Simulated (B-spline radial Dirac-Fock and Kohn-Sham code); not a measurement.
Atomic hassium: differential elastic cross section for electrons at 7.47 keV

Model: relativistic (Dirac) partial waves in the static field of the Dirac-Fock atom with Furness-McCarthy exchange, without polarisation or absorption potentials. Program: a radial B-spline solver.

```csv
θ (°),dσ/dΩ (Å²/sr),Sherman function
5,10.0,0.001
10,1.40,0.002
15,0.442,-0.004
20,0.205,-0.015
25,0.112,-0.018
30,0.0674,-0.002
35,0.0439,0.036
40,0.0302,0.076
45,0.0214,0.098
50,0.0156,0.077
55,0.0118,0.006
60,0.00951,-0.101
65,0.00820,-0.199
70,0.00757,-0.244
75,0.00731,-0.221
80,0.00717,-0.146
85,0.00696,-0.042
90,0.00655,0.074
95,0.00590,0.194
100,0.00502,0.313
105,0.00400,0.429
110,0.00299,0.527
115,0.00214,0.549
120,0.00162,0.362
125,0.00155,-0.075
130,0.00205,-0.410
135,0.00315,-0.480
140,0.00481,-0.428
145,0.00695,-0.350
150,0.00942,-0.277
155,0.0120,-0.214
160,0.0146,-0.160
165,0.0168,-0.114
170,0.0186,-0.074
175,0.0197,-0.036
```

The total elastic cross section is 1.30 Å², the first transport cross section 0.0969 Å² and the second, weighted with (3/2) sin²θ, 0.130 Å². The mean deflection is ⟨1 − cos θ⟩ = 0.0744, and 2.5 % of the collisions scatter beyond 90°.

On this grid of angles the cross section has a minimum near 125°.

Values without a named source are computed, but for edge energies of neutral atoms, which are taken from tables.
